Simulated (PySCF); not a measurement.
Identify the unknown among the candidates.

All candidates are C3H9BO.

* 1H NMR: chemical shifts (computed TMS as zero) by class: 5.27 (1 H), 4.07 (2 H), 1.25 (3 H), 0.47 (3 H) ppm [GIAO PBE0/pcSseg-1]
* NMR, other nuclei: isotropic shieldings of nuclei other than C and H, by class: 51 (1 B), 108 (1 O) ppm [GIAO PBE0/pcSseg-1]
* Couplings: largest of the computed one-bond spin–spin couplings (means over like bonds): 13C–1H +146.9 (×2), 11B–1H +137.6, 13C–1H +133.2 (×3), 13C–1H +124.6 (×3), 13C–11B +63.5, 13C–13C +40.7, 17O–13C +18.8, 17O–11B -4.5 Hz [B3LYP/pcJ-1, spin–dipole term left out for some pairs]
* Triplet: lowest triplet excitation (Tamm–Dancoff): 6.21 eV [TDA CAM-B3LYP/def2-SVPD]
* XPS: B1s 196.2, C1s 290.0, C1s 290.9, C1s 292.3, O1s 538.5 eV [ΔSCF SCAN, pcX-2 on the ionised atom, pcseg-1 elsewhere, spin-free X2C]
* 13C NMR: chemical shifts (computed TMS as zero) by class: 71.5 (1 C), 20.2 (1 C), 7.5 (1 C) ppm [GIAO PBE0/pcSseg-1]
* UV, strongest line: among the 10 lowest singlet transitions: S7 at 9.19 eV (135 nm, f = 0.228) [TDDFT CAM-B3LYP/def2-SVPD]
* UV, first state: lowest singlet excitation: 6.72 eV (184 nm, f = 0.003) [TDDFT CAM-B3LYP/def2-SVPD]
* Rotational structure: rotational constants A, B, C: 16.501, 2.242, 2.172 GHz [PBE0-D3(BJ)/def2-SVP]

The electronic properties come from PySCF, for the isolated species, density fitting. Levels stand in brackets. The structure is a single PBE0-D3(BJ)/def2-SVP conformer in the gas phase; no vibrational or solvent corrections. Each NMR value is the plain mean over a class of atoms that symmetry, rotation or inversion makes alike.

Question: Which candidate is it?
A. `CCB(C)O`
B. `CCBOC`
C. `COB(C)C`
D. `CBOCC`

Answer: D. It is `CBOCC`. Numbering: `[CH3:1][BH:2][O:3][CH2:4][CH3:5]`. 3 carbons fall into 3 classes; from least to most shielded: sp3 carbon bound to oxygen [C4] (71.5 ppm), methyl carbon [C5] (20.2 ppm), sp3 carbon bound to boron [C1] (7.5 ppm). Hydrogen classes from least to most shielded: 1 H on a three-coordinate boron, B2 (5.27 ppm), 2 H on an sp3 carbon bound to oxygen, C4 (4.07 ppm), 3 H on a methyl carbon, C5 (1.25 ppm, a mean of values up to 0.6 ppm apart in this geometry), 3 H on an sp3 carbon bound to boron, C1 (0.47 ppm). The other shieldings belong to: 51 ppm, three-coordinate boron [B2]; 108 ppm, boron-bound oxygen [O3]. The couplings run between: +146.9 Hz, sp3 carbon bound to oxygen [C4] and its hydrogen (with 1 like pair); +137.6 Hz, three-coordinate boron [B2] and its hydrogen; +133.2 Hz, methyl carbon [C5] and its hydrogen (with 2 like pairs); +124.6 Hz, sp3 carbon bound to boron [C1] and its hydrogen (with 2 like pairs); +63.5 Hz, sp3 carbon bound to boron [C1] and three-coordinate boron [B2]; +40.7 Hz, sp3 carbon bound to oxygen [C4] and methyl carbon [C5]; +18.8 Hz, boron-bound oxygen [O3] and sp3 carbon bound to oxygen [C4]; -4.5 Hz, boron-bound oxygen [O3] and three-coordinate boron [B2]. The core levels belong to: B1s 196.2 eV, three-coordinate boron [B2]; C1s 290.0 eV, sp3 carbon bound to boron [C1]; C1s 290.9 eV, methyl carbon [C5]; C1s 292.3 eV, sp3 carbon bound to oxygen [C4]; O1s 538.5 eV, boron-bound oxygen [O3]. The optimised geometry has point group C1 and is an asymmetric top.

The others, at the same levels:
- `CCB(C)O` fails: its computed 13C shifts are 15.3 (1 C), 11.1 (1 C), 5.8 (1 C) ppm, core binding energies are B1s 196.2, C1s 289.8, C1s 290.2, C1s 290.5, O1s 538.9 eV and 1H shifts are 4.98 (1 H), 0.97 (3 H), 0.70 (2 H), 0.34 (3 H) ppm.
- `COB(C)C` fails: its computed core binding energies are B1s 196.0, C1s 290.0 (×2), C1s 292.3, O1s 538.4 eV, rotational constant A is 7.282 GHz (against 16.501 GHz) and smallest rotational constant is 2.573 GHz (against 2.172 GHz).
- `CCBOC` fails: its computed 13C shifts are 53.4 (1 C), 13.1 (1 C), 11.0 (1 C) ppm, core binding energies are B1s 196.2, C1s 290.1, C1s 290.5, C1s 292.5, O1s 538.7 eV and 1H shifts are 5.34 (1 H), 3.60 (3 H), 1.11 (3 H), 0.59 (2 H) ppm.

Each candidate is one conformer, not necessarily the lowest. Dipoles, sizes and rotational constants follow the conformer. The torsions of the flexible species, by atom-mapped SMILES:
- `[CH3:1][BH:2][O:3][CH2:4][CH3:5]`: C1–B2–O3–C4 178°, B2–O3–C4–C5 -112°
- `[CH3:1][CH2:2][B:3]([CH3:4])[OH:5]`: C1–C2–B3–C4 -70°, H–O5–B3–C2 -179°
- `[CH3:1][CH2:2][BH:3][O:4][CH3:5]`: C1–C2–B3–O4 180°, C2–B3–O4–C5 0°

Time and hardware: 11 timed runs behind this (inputs of 14 atoms) took 8.5 s to 1.8 min of wall time each (median 25 s), on one thread of Arm Neoverse V1 or Arm Neoverse V2. For example: PBE0/pcSseg-1 NMR shielding (3 runs), 8.5 to 11 s each; B3LYP/pcJ-1 indirect spin-spin coupling, 25 s; PBE0-D3(BJ)/def2-SVP geometry optimisation (2 runs), 20 to 33 s each; TDDFT CAM-B3LYP/def2-SVPD, 1.8 min. Each time covers all that its run computed. The hosts were shared, so the times are rough.
